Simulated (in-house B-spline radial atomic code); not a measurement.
**Ionising At8+ with different functionals**

Computed with an all-electron radial atomic-structure program (B-spline basis): four-component Dirac-Coulomb Hamiltonian, Fermi nucleus of rms radius 5.53912 fm, spin-restricted, spherical fractional occupations for the functionals. The ionisation energy is the difference of two self-consistent energies, [Xe] 4f14 5d9 → [Xe] 4f14 5d8, without Breit or QED terms; ε is the level of the shell that loses the electron (mean over j). The electron is taken from both j subshells in proportion to 2j + 1, so the result is a j average, not the step between ground levels.

Hybrids are left out here: with spherical fractional occupations of an open shell their exact exchange keeps a self-interaction that integer-occupation calculations don't have.

| method | rung | ΔSCF (eV) | -ε(5d) (eV) |
| --- | --- | --- | --- |
| LDA VWN5 | LDA | 153.16 | 143.04 |
| relativistic LDA | LDA | 153.13 | 143.02 |
| LDA PW92 | LDA | 153.14 | 143.03 |
| LDA exchange-only | LDA | 151.15 | 141.05 |
| PBE | GGA | 152.91 | 142.80 |
| PBEsol | GGA | 152.92 | 142.81 |
| BLYP | GGA | 152.64 | 142.53 |
| RPBE | GGA | 152.86 | 142.75 |
| PW91 | GGA | 153.00 | 142.89 |
| BP86 | GGA | 152.99 | 142.87 |
| AM05 | GGA | 152.95 | 142.84 |
| OLYP | GGA | 153.48 | 143.35 |

Task: How do they compare with the NIST value?

Result: NIST lists 149 eV ± 2.2 (tabulated theory, ground level to ground level). Errors run from +2.15 to +4.48 eV. The correlated functionals all miss on the same side by more than they spread, so the cause is common to them (Breit-QED terms, spin polarisation, the choice among j levels, multiplet and fine-structure energies, or a listed next ion that isn't the cheapest removal here) and closeness doesn't rank the functionals.

Run times: 12 timed runs behind this took 2.3 to 2.7 s of wall time each (median 2.4 s), on one thread (processor not recorded).
